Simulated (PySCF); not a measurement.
Order these species by their calculated properties.

All species are isolated and taken at one optimised geometry, non-relativistic unless stated. Electronic properties by PySCF.

Dipoles, sizes and rotational constants follow the conformer. The torsions of the flexible species, by atom-mapped SMILES:
- `[CH3:1][CH2:2][C:3]1=[CH:4][CH2:5][CH:6]=[CH:7][O:8]1`: C1–C2–C3–C4 -109°
- `[CH3:1][C:2](=[O:3])[c:4]1[p:5][cH:6][cH:7][s:8]1`: C1–C2–C4–P5 177°
- `[CH:1]#[C:2][SiH2:3]/[CH:4]=[CH:5]\[S:6][SiH3:7]`: C2–Si3–C4–C5 180°, C4–C5–S6–Si7 180°
- `[CH3:1][C:2](=[C:3]=[O:4])[CH:5]1[CH2:6][CH2:7][CH2:8]1`: C1–C2–C5–C6 79°
- `[CH2:1]=[CH:2][C:3]1([CH:4]=[CH2:5])[CH2:6][CH2:7][O:8]1`: C1–C2–C3–C4 -119°, C2–C3–C4–C5 116°
- `[CH2:1]=[CH:2][C@@H:3]([CH3:4])[CH2:5][Cl:6]`: C1–C2–C3–C4 120°, C2–C3–C5–Cl6 174°
- `[H]/[P:7]=[C:5](\[C:2]([CH3:1])([CH3:3])[CH3:4])[F:6]`: C1–C2–C5–F6 59°

The conformers of `C#C[C@H]1[SiH2]CS[SiH2]1` aren't listed.

Task: Rank by electronic spatial extent ⟨r²⟩ about the centre of nuclear charge, lowest first (CAM-B3LYP/def2-SVPD at GFN2-xTB geometries).
A. `CC(=O)c1pccs1`
B. `C#C[SiH2]/C=C\S[SiH3]`
C. `O1C=CCC=C1CC`
D. `Fc1cpcpc1`
E. `C1CCC1C(=C=O)C`

Result: D (981 bohr²), C (1030 bohr²), E (1068 bohr²), A (1246 bohr²), B (2285 bohr²).

Task: Rank by lowest singlet excitation, highest first (TDDFT CAM-B3LYP/def2-SVPD at GFN2-xTB geometries).
A. `CC(=C=O)C1CCC1`
B. `C[C@H]1CC=C(Cl)O1`
C. `C=CC1(C=C)CCO1`
D. `C([C@@H](C=C)C)Cl`
E. `CC(=O)C1=PC=CS1`

Result: D (7.18 eV), C (6.58 eV), B (6.06 eV), E (3.58 eV), A (3.40 eV).

Task: Rank by lowest triplet excitation (Tamm–Dancoff), lowest first (TDA CAM-B3LYP/def2-SVPD at GFN2-xTB geometries).
A. `CC#CC#C`
B. `C=CC1(C=C)CCO1`
C. `[H]/P=C(/F)C(C)(C)C`
D. `CC(=O)C1=PC=CS1`

Result: D (2.47 eV), C (2.74 eV), A (3.92 eV), B (4.40 eV).

Task: Rank by HOMO energy, highest first (CAM-B3LYP/def2-SVPD at GFN2-xTB geometries).
A. `C=C[C@@H](C)CCl`
B. `CC(=C=O)C1CCC1`
C. `C[C@H]1CC=C(Cl)O1`
D. `C#C[C@H]1[SiH2]CS[SiH2]1`
E. `CCC1=CCC=CO1`
F. `C#C[SiH2]/C=C\S[SiH3]`
G. `Fc1cpcpc1`
H. `C#CC#CC`

Result: E (-7.32 eV), B (-7.58 eV), C (-7.70 eV), F (-7.94 eV), D (-8.16 eV), H (-8.42 eV), G (-8.77 eV), A (-9.11 eV).

Task: Rank by smallest rotational constant, highest first (GFN2-xTB).
A. `CC#CC#C`
B. `CCC1=CCC=CO1`
C. `[H]/P=C(/F)C(C)(C)C`
D. `C#C[SiH2]/C=C\S[SiH3]`
E. `C1(C=C)(CCO1)C=C`
F. `FC1=CP=CP=C1`
G. `CC(=O)c1pccs1`
H. `CC(=C=O)C1CCC1`

Result: A (2.066 GHz), E (1.554 GHz), C (1.382 GHz), B (1.230 GHz), H (1.161 GHz), F (1.066 GHz), G (0.887 GHz), D (0.464 GHz).

Task: Rank by dipole moment, lowest first (CAM-B3LYP/def2-SVPD at GFN2-xTB geometries).
A. `C#CC#CC`
B. `FC1=CP=CP=C1`
C. `C1(CCC1)C(=C=O)C`
D. `C=CC1(C=C)CCO1`
E. `C[C@H]1CC=C(Cl)O1`
F. `CCC1=CCC=CO1`
G. `C(=C/S[SiH3])/[SiH2]C#C`

Result: B (0.55 D), F (0.70 D), A (1.30 D), D (1.87 D), G (2.03 D), C (2.35 D), E (2.60 D).

Cost: 11 timed runs behind this (TDDFT CAM-B3LYP/def2-SVPD; inputs of 9 to 18 atoms) took 11 s to 3 min of wall time each (median 88 s), on one thread of various Arm Neoverse and Intel Xeon processors (where recorded). Some hosts were shared with other jobs, which can slow a run.
